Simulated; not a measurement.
All-electron atom: Db III in [Rn] 5f14 6d2 7s1. Method: scalar-relativistic Kohn-Sham, Slater X-alpha with alpha = 0.667, spin-polarised, spherical densities, point nucleus; open shells are filled with parallel spins first (spin-orbit coupling, left out, can overturn this in heavy ions); computed with a radial shooting solver on a logarithmic mesh with Libxc functionals.

Unscreened Slater integrals over Kohn-Sham orbitals (eV). They are taken over the spin-up orbitals.

\begin{tabular}{lr}
integral & value \\ \hline
F0(6d,6d) & 11.231 \\
F2(6d,6d) & 5.9436 \\
F4(6d,6d) & 3.9397 \\
F0(6d,7s) & 9.7495 \\
G2(6d,7s) & 3.8887 \\
F0(6d,5f) & 14.126 \\
F2(6d,5f) & 4.0367 \\
F4(6d,5f) & 1.9995 \\
G1(6d,5f) & 1.7452 \\
G3(6d,5f) & 1.4049 \\
G5(6d,5f) & 1.0857 \\
F0(6d,6p) & 13.208 \\
F2(6d,6p) & 6.1673 \\
G1(6d,6p) & 6.6827 \\
G3(6d,6p) & 4.1737 \\
F0(7s,7s) & 8.9198 \\
F0(7s,5f) & 11.274 \\
G3(7s,5f) & 0.57597 \\
F0(7s,6p) & 10.748 \\
G1(7s,6p) & 1.3197 \\
F0(5f,5f) & 27.388 \\
F2(5f,5f) & 13.692 \\
F4(5f,5f) & 9.0044 \\
F6(5f,5f) & 6.6400 \\
F0(5f,6p) & 20.137 \\
F2(5f,6p) & 8.3566 \\
G2(5f,6p) & 4.7721 \\
G4(5f,6p) & 3.6224 \\
F0(6p,6p) & 17.336 \\
F2(6p,6p) & 9.4741 \\
\end{tabular}

Derived for the open shells (J is the average intra-shell exchange parameter used in DFT+U). 6d: Racah B = F2/49 - 5 F4/441 = 0.07663 eV, C = 35 F4/441 = 0.3127 eV, C/B = 4.08, F4/F2 = 0.663, J = (F2 + F4)/14 = 0.7060 eV.

Run time: the calculation behind this took 0.43 s of wall time on one thread (processor not recorded).
